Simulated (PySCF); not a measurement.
**Spinor energies of Fm⁸⁸⁺ (fermium, charge +88)**

Start: [Ne] 3s2. Calculated with PySCF 2.14 in an uncontracted even-tempered set (17 s from 40 bohr⁻², ratio 2.4; 15 p from 52 bohr⁻², ratio 2.4; 4 d from 170 bohr⁻², ratio 2.6; 4 f from 250 bohr⁻², ratio 2.6): generalised Hartree-Fock with the X2C-1e Hamiltonian and a Gaussian nucleus; one run each with spin-orbit coupling (SO) switched off, then screened by Boettger's factors.

```json
{"spinor shell": "1s1/2", "electrons": "2", "ε, spin-free (eV)": "-152329.4", "ε, screened SO (eV)": "-152228.3", "weight of nominal j (screened SO)": "1.000", "rms radius, screened SO (bohr)": "0.0133"}
{"spinor shell": "2s1/2", "electrons": "2", "ε, spin-free (eV)": "-36714.6", "ε, screened SO (eV)": "-36688.9", "weight of nominal j (screened SO)": "1.000", "rms radius, screened SO (bohr)": "0.0535"}
{"spinor shell": "2p1/2", "electrons": "2", "ε, spin-free (eV)": "-31350.0", "ε, screened SO (eV)": "-35863.8", "weight of nominal j (screened SO)": "1.000", "rms radius, screened SO (bohr)": "0.0444"}
{"spinor shell": "2p3/2", "electrons": "4", "ε, spin-free (eV)": "-31350.0", "ε, screened SO (eV)": "-29875.3", "weight of nominal j (screened SO)": "1.000", "rms radius, screened SO (bohr)": "0.0546"}
{"spinor shell": "3s1/2", "electrons": "2", "ε, spin-free (eV)": "-14866.5", "ε, screened SO (eV)": "-14861.8", "weight of nominal j (screened SO)": "1.000", "rms radius, screened SO (bohr)": "0.130"}
```

```csv
quantity,spin-free,screened SO
E (hartree),-23126.04977,-23244.65099
M_J,0,0
⟨J²⟩,0.000,0.000
⟨L²⟩,0.000,0.148
⟨S²⟩,0.000,0.148
```

Breit and QED terms are absent; they matter most for the inner s and p1/2 levels.

Densities and radii are taken from the X2C orbitals without a picture-change correction, which distorts them close to the nucleus.

Without spin-orbit coupling the j labels of p, d and f shells carry no meaning; the spin-free column gives the mean over the occupied spinors of each nl shell.
